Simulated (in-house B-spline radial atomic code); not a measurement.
Ionisation energies along the 33-electron series, configuration [Ar] 3d10 4s2 4p3, as differences of self-consistent energies. Dirac energy differences include first-order Breit, QED and recoil terms. NIST's values go from ground level to ground level; the uncertainty of those that are theory runs from under 0.1 % in few-electron ions to several per cent in heavy many-electron ones. Computed with a radial B-spline atomic code at the basis-set limit: Dirac-Hartree-Fock, average of the configuration, finite nuclei.

| ion | configuration after | ionisation energy (eV) | IE/(q+1)² (eV) | Breit and QED recoil part (eV) | tabulated value (eV) | tabulated kind | computed minus tabulated (eV) |
| --- | --- | --- | --- | --- | --- | --- | --- |
| Np60+ | [Ar] 3d10 4s2 4p2 | 4058.9 | 1.0908 | -5.696 | 3947 | tabulated theory | 112 |
| Pu61+ | [Ar] 3d10 4s2 4p2 | 4187.2 | 1.0893 | -5.968 | 4068 | tabulated theory | 119 |
| Am62+ | [Ar] 3d10 4s2 4p2 | ? | ? | ? | ? | tabulated theory | ? |
| Cm63+ | [Ar] 3d10 4s2 4p2 | 4450.9 | 1.0866 | -6.5426 | 4317 | tabulated theory | 134 |
| Bk64+ | [Ar] 3d10 4s2 4p2 | 4586.2 | 1.0855 | -6.8458 | 4445 | tabulated theory | 141 |
| Cf65+ | [Ar] 3d10 4s2 4p2 | 4723.8 | 1.0844 | -7.1601 | 4570 | tabulated theory | 154 |
| Es66+ | [Ar] 3d10 4s2 4p2 | 4863.8 | 1.0835 | -7.4858 | 4700 | tabulated theory | 164 |
| Fm67+ | [Ar] 3d10 4s2 4p2 | 5006.2 | 1.0827 | -7.8234 | 4840 | tabulated theory | 166 |
| Md68+ | [Ar] 3d10 4s2 4p2 | ? | ? | ? | ? | tabulated theory | ? |
| No69+ | [Ar] 3d10 4s2 4p2 | ? | ? | ? | ? | tabulated theory | ? |
| Lr70+ | [Ar] 3d10 4s2 4p2 | 5448.3 | 1.0808 | -8.9115 | 5250 | tabulated theory | 198 |
| Rf71+ | [Ar] 3d10 4s2 4p2 | 5600.6 | 1.0804 | -9.3009 | 5390 | tabulated theory | 211 |
| Db72+ | [Ar] 3d10 4s2 4p2 | 5755.6 | 1.08 | -9.7044 | 5530 | tabulated theory | 226 |
| Sg73+ | [Ar] 3d10 4s2 4p2 | 5913.1 | 1.0798 | -10.122 | 5680 | tabulated theory | 233 |

(1) Fill in the row of Am62+.

(2) Fill in the row of Md68+.

(3) Fill in the row of No69+.

Where a p, d or f electron is removed, the computed value is a mean over both j, so part of the spin-orbit splitting enters the gap to the tabulated one, beside averaging over terms, missing correlation and the tabulated value's own uncertainty.

## Answers

(1) ionisation energy (eV): 4317.9; IE/(q+1)² (eV): 1.0879; Breit and QED recoil part (eV): -6.2502; tabulated value (eV): 4191; computed minus tabulated (eV): 127.

(2) ionisation energy (eV): 5151.1; IE/(q+1)² (eV): 1.0819; Breit and QED recoil part (eV): -8.1733; tabulated value (eV): 4970; computed minus tabulated (eV): 181.

(3) ionisation energy (eV): 5298.4; IE/(q+1)² (eV): 1.0813; Breit and QED recoil part (eV): -8.5359; tabulated value (eV): 5110; computed minus tabulated (eV): 188.

Time and hardware: 28 timed runs behind this took 0.39 to 1.2 s of wall time each (median 0.65 s), on one thread (processor not recorded).
